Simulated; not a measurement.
Two isomers of C3H8BCl: A = `CC(C)BCl`, B = `CBC(C)Cl`.

Calculated with an electronic-structure code (gas phase, PBE0-D4/def2-TZVP geometries, no zero-point term in ΔE). CCSD(T)/CBS adds triple-zeta CCSD(T) − MP2 to the extrapolated MP2 energy (def2 sets, frozen cores). Functionals use def2-TZVPP. B3LYP here is the variant with VWN-RPA as its local correlation; programs differ in this. One conformer a species, not always the lowest. Close contacts that the SMILES don't draw, and that count in the energies: Cl···B 2.30 Å in `CBC(C)Cl`.

A:

```xyz
13

C     0.2659   -1.0918    0.8765
C     0.0214    0.2733    0.2503
C     0.9305    0.5161   -0.9610
B    -1.4533    0.6335   -0.0991
Cl   -2.8039   -0.4006    0.3101
H    -0.3430   -1.2444    1.7695
H     0.0181   -1.8926    0.1742
H     1.3159   -1.2118    1.1572
H     0.2796    1.0505    0.9935
H     0.7886    1.5130   -1.3841
H     0.7294   -0.2127   -1.7513
H     1.9822    0.4125   -0.6816
H    -1.7314    1.6548   -0.6542
```

B:

```xyz
13

C     1.636   -0.587    0.232
B     0.230   -1.046   -0.268
C    -1.033   -0.114   -0.253
C    -0.952    1.378   -0.110
Cl   -1.375   -0.923    1.368
H     1.642    0.310    0.854
H     2.234   -0.365   -0.664
H     2.172   -1.383    0.755
H     0.083   -2.135   -0.746
H    -1.860   -0.425   -0.889
H    -0.708    1.804   -1.088
H    -1.900    1.810    0.218
H    -0.172    1.676    0.591
```

Question: Which is lower in electronic energy at CCSD(T)/CBS, and by how much? (Estimate.)

Answer: Computed: A, by 23.5 kcal/mol.

Question: Give E(B) − E(A) in kcal/mol with B2PLYP, B3LYP-D4, B3LYP, r2SCAN-D4, MP2/def2-TZVPP, PBE0-D4, CCSD/def2-TZVPP. (Best estimate.)

Answer: Computed: B2PLYP 23.4, B3LYP-D4 22.4, B3LYP 22.7, r2SCAN-D4 22.2, MP2/def2-TZVPP 24.3, PBE0-D4 22.5, CCSD/def2-TZVPP 24.5. None reverses the order clearly.

Largest T1 diagnostic: 0.010.

From PBE to PBE0 (25 % exact exchange), in def2-TZVPP and without D4, E(B) − E(A) moves by +1.3 kcal/mol. In def2-TZVPP, CCSD(T) changes the Hartree–Fock value by −2.3 kcal/mol (the triples alone add −0.7 kcal/mol) and MP2 changes it by −1.8 kcal/mol.

Wall-clock times of runs on species here (13 atoms): PBE0-D4/def2-TZVPP single point (2 runs), 3.2 to 5.5 s each; r2SCAN-D4/def2-TZVPP single point (2 runs), 5.5 to 9 s each; B3LYP-D4/def2-TZVPP single point (2 runs), 5.5 to 9.5 s each; PBE0-D4/def2-TZVP relaxation (2 runs), 46 to 49 s each; PBE0-D4/def2-TZVP vibrational analysis, 3.2 min; CCSD(T)/def2-TZVPP single point (2 runs), 3.3 to 5.8 min each. They ran on 4 threads of Arm Neoverse N1 or Arm Neoverse V1. The hosts were shared with other jobs. The program was a development build.
